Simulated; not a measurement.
A set of 12 reactions (ligand exchange), with CCSD(T)/CBS values in kJ/mol:

```tsv
reaction	ΔE
`C[CH2][Mg][F]` + CH₃SH → `C[S][Mg][F]` + `CC`	-140.8
`C[SiH](S)Cl` + CH₃NH₂ → `CN[SiH](S)Cl` + CH₄	-69.1
`O[Si](F)(O[SiH3])O[SiH3]` + `C=NC=N` → `C=N/C=N/[SiH3]` + `O[Si](O)(F)O[SiH3]`	65.9
`F[SiH2][GeH3]` + `[SiH3]N[SiH3]` → `F[SiH2]N([SiH3])[SiH3]` + GeH₄	-74.2
`[GeH3][GeH3]` + `CO[SiH2]S` → `CO[SiH2][S][GeH3]` + GeH₄	-21.8
`CN[SiH](C)O` + HI → `C[SiH](O)I` + CH₃NH₂	-31.2
`Cl[SiH2]S[SiH2]Cl` + `NC[SiH3]` → `[SiH3]CN[SiH2]Cl` + `S[SiH2]Cl`	0.1
`COB([SiH3])Cl` + HCl → `[SiH3]B(Cl)Cl` + CH₃OH	59.5
`C[SiH2][AlH][CH2]Cl` + `O[SiH2]F` → `C[SiH2]O[SiH2]F` + `[AlH2][CH2]Cl`	-89.5
`OC[SiH](O)F` + `C=N` → `C=N[SiH](O)F` + CH₃OH	-62.3
`C[Si](O)(F)[SiH3]` + H–F → `C[Si](F)(F)[SiH3]` + H₂O	-43.1
`C[SiH](F)F` + `N[SiH2]F` → `F[SiH2]N[SiH](F)F` + CH₄	-73.7
```

Isolated molecules relaxed with PBE0-D4/def2-TZVP; ΔE leaves out vibrations. CBS: MP2 limit from def2 TZ/QZ plus the TZ coupled-cluster correction, frozen cores. This one scheme is used for every species. Functionals use def2-TZVPP. B3LYP here is the variant with VWN-RPA as its local correlation; programs differ in this. Elements past krypton have def2 core potentials. For Ge, I, Mg outer-core shells are correlated without core-valence functions, which leaves a few kJ/mol of doubt a bond. Scalar relativity is left out up to krypton. Each species was taken in one conformer, which may not be the lowest. Close contacts that the SMILES don't draw, and that count in the energies: Cl···Al 2.46 Å in `C[SiH2][AlH][CH2]Cl`.

**Question.** Give the mean, mean absolute and largest difference (level minus CCSD(T)/CBS, kJ/mol) for: PBE-D4, r2SCAN-D4, PBE0-D4, B2PLYP, r2SCAN, PBE0, B3LYP, HF/def2-TZVPP, MP2/def2-TZVPP, CCSD/def2-TZVPP, MP2/def2-QZVPP, SCS-MP2/def2-QZVPP, HF/CBS(def2), MP2/CBS(def2). (Estimate.)

**Answer.** The program gave:
```
             level  mean  mean absolute  largest
            PBE-D4   5.0            8.4     29.5
         r2SCAN-D4   0.3            2.9     10.7
           PBE0-D4   2.7            5.4     19.0
            B2PLYP  -0.8            2.9     -6.8
            r2SCAN   0.4            3.4     10.2
              PBE0   3.2            6.6     17.5
             B3LYP   0.8            5.0     13.6
     HF/def2-TZVPP  -7.1            9.9    -38.4
    MP2/def2-TZVPP  -2.4            3.0     -7.9
   CCSD/def2-TZVPP   0.4            2.7      9.1
    MP2/def2-QZVPP  -3.2            3.8     -7.1
SCS-MP2/def2-QZVPP  -3.4            3.5    -14.0
      HF/CBS(def2)  -7.9           11.1    -42.4
     MP2/CBS(def2)  -3.4            4.3     -8.0
```

The largest T1 diagnostic in the set is 0.015, for `C=N/C=N/[SiH3]` (customary mark 0.02).

CCSD(T)/CBS is a level of theory with its own doubt, and the functionals carry their triple-zeta basis error, so these figures describe this set and don't rank the functionals.

Wall-clock times of runs on species here (2 to 14 atoms): PBE-D4/def2-TZVPP single point (44 runs), 0.2 to 6 s each on 2 to 4 threads, plus one NVIDIA H100 GPU for 2 of the runs; r2SCAN-D4/def2-TZVPP single point (44 runs), 0.45 to 9.5 s each on 2 to 4 threads, plus one NVIDIA H100 GPU for 2 of the runs; PBE0-D4/def2-TZVP relaxation (44 runs), 0.65 s to 6.6 min each on 2 to 4 threads, plus one NVIDIA H100 GPU for 4 of the runs; PBE0-D4/def2-TZVP vibrational analysis (36 runs), 0.8 s to 5.1 min each on 2 to 4 threads, plus one NVIDIA H100 GPU for one of the runs. They ran on various AMD EPYC, Arm Neoverse and Intel Xeon processors (where recorded). Some hosts and some GPUs were shared with other jobs. The program was a development build.
